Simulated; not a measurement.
Consider the formal exchange of groups at a B–F bond: `FBO[SiH3]` + `C=O` → `O=CBO[SiH3]` + H–F.

Isolated molecules relaxed with PBE0-D4/def2-TZVP; ΔE leaves out vibrations. CBS: MP2 limit from def2 TZ/QZ plus the TZ coupled-cluster correction, frozen cores. This one scheme is used for every species. DFT in def2-TZVPP. HSE06 is defined as in plane-wave codes. Each species was taken in one conformer, which may not be the lowest.

```json
{"level": "BLYP-D4", "ΔE (kJ/mol)": "154.3"}
{"level": "r2SCAN0-D4", "ΔE (kJ/mol)": "160.6"}
{"level": "ωB97M-V", "ΔE (kJ/mol)": "155.4"}
{"level": "PBE0", "ΔE (kJ/mol)": "156.7"}
{"level": "HSE06", "ΔE (kJ/mol)": "156.7"}
{"level": "HF/def2-SVP", "ΔE (kJ/mol)": "184.4"}
{"level": "CCSD(T)/def2-TZVPP", "ΔE (kJ/mol)": "154.3"}
{"level": "SCS-MP2/def2-QZVPP", "ΔE (kJ/mol)": "156.3"}
```

Question: What does CCSD(T)/CBS give? (Best estimate.)

Answer: The calculation gave: +149.5 kJ/mol. The listed levels differ from it by 4.8, 11.1, 5.9, 7.2, 7.2, 34.9, 4.8, 6.8 kJ/mol.

Largest T1 diagnostic among the species: 0.015.

Leaving LDA and LC-ωPBE aside and taking each functional with its dispersion term where it has one, the values, not all of them listed here, spread over 22.9 kJ/mol, from revPBE-D4 to B97M-V. LDA lies −6.8 kJ/mol from PBE without D4. At CCSD(T), def2-SVP lies +18.2 kJ/mol from the extrapolated value and def2-TZVPP +4.9 kJ/mol. From BLYP to BHLYP (50 % exact exchange), in def2-TZVPP and without D4, ΔE moves by +4.7 kJ/mol.

CCSD(T)/CBS has its own doubt, a few kJ/mol and more with outer-core shells, so smaller differences from it don't rank the levels.

Wall times of runs on species here (2 to 10 atoms): revPBE-D4/def2-TZVPP single point (4 runs), 0.15 to 2.5 s each; CCSD(T)/def2-SVP single point (4 runs), 0.15 to 3.8 s each; wB97M-V/def2-TZVPP single point (4 runs), 0.55 to 13 s each; PBE0-D4/def2-TZVP vibrational analysis (4 runs), 1.2 s to 2.2 min each. They ran on 2 to 4 threads of AMD EPYC 7R13 (where recorded). Some hosts were shared, and the program was a development build.
